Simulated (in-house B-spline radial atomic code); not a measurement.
Response and correlation of Pa⁵⁵⁺

Closed shell [Ar] 3d10 4s2 4p6. Computed with an all-electron radial atomic-structure program (B-spline basis): Dirac-Hartree-Fock, relativistic RPA (time-dependent Dirac-Hartree-Fock) for the response and second-order many-body perturbation theory for correlation, no-pair Dirac-Coulomb Hamiltonian, finite nucleus.

Command:
```bash
python run_mb.py task.json out
```
Settings (nuclear radius in fm, box in bohr, cutoff in hartree):
```
basis_form          2
Z                   91
core_configuration  [Ar] 3d10 4s2 4p6
rms_radius          5.69952
mass_number         231
speed_of_light      137.036
box_radius          1.797
lmax                7
intervals           55
virtual_cutoff      207025.0
```

Time taken, with all properties: 3.6 s on 1 thread of Intel(R) Xeon(R) 6975P-C, with other jobs on the host.

```tsv
multipole (bohr³, bohr⁵, bohr⁷)	uncoupled	coupled RPA
dipole	0.018415	0.016839
quadrupole	0.0010494	?
octupole	0.00017543	0.00020209
```

Question: What is the coupled quadrupole polarisability?

Answer: 0.0010869 atomic units, +4 % against the uncoupled value.

Question: Which subshells carry the dipole polarisability?

Answer: 4p3/2 78.6 %, 4p1/2 18.5 %, 3d5/2 1.1 %.

Question: What does the dipole shielding factor come to?

Answer: The dipole shielding factor is 0.396, against the exact N/Z = 36/91 = 0.396 of the non-relativistic theorem.

Dipole polarisability at imaginary frequency:

| u (Eh) | α(iu) (bohr³) |
| --- | --- |
| 0 | 0.01684 |
| 8.38 | 0.01227 |
| 21 | 0.006018 |
| 41.9 | 0.002845 |
| 62.9 | 0.001814 |
| 83.8 | 0.001317 |
| 126 | 0.0008155 |
| 168 | 0.0005631 |
| 210 | 0.0004126 |
| 293 | 0.0002493 |
| 419 | 0.0001387 |
| 629 | 6.839e-05 |
| 838 | 4.073e-05 |
| 1260 | 1.911e-05 |
| 2100 | 7.226e-06 |
| 4190 | 1.883e-06 |

Question: What dispersion coefficients follow for two such ions (the dispersion part alone)?

Answer: C6 = (3/π)∫α(iu)²du = 0.003361 hartree·bohr⁶ and C8 = 0.001491 hartree·bohr⁸.

Lowest J = 1 odd-parity excitations:

| energy (eV) | oscillator strength | leading channel | weight |
| --- | --- | --- | --- |
| 218.85 | 0.0259 | 4p3/2 → d3/2 | 0.972 |
| 306.84 | 1.3 | 4p3/2 → d5/2 | 0.952 |
| 529.39 | 1.67 | 4p1/2 → d3/2 | 0.993 |
| 1202.8 | 0.691 | 4p3/2 → s1/2 | 1.0 |
| 1489 | 0.153 | 4p1/2 → s1/2 | 0.971 |
| 1513.3 | 0.116 | 4p3/2 → d3/2 | 0.965 |
| 1541.3 | 0.931 | 4p3/2 → d5/2 | 0.986 |
| 1730.7 | 0.248 | 4s1/2 → p1/2 | 0.985 |

Second-order correlation energy by the highest angular momentum of the excited pair (hartree): s -0.03538, p -0.2487, d -0.7897, f -0.8217, g -0.2601, h -0.1082, i -0.04844, k -0.02428.

Question: What is the second-order correlation energy at the partial-wave limit?

Answer: The listed waves sum to -2.3364 hartree; extrapolating the increments as (l + 1/2)⁻⁴ gives -2.3861 hartree, -1.8 eV per electron.
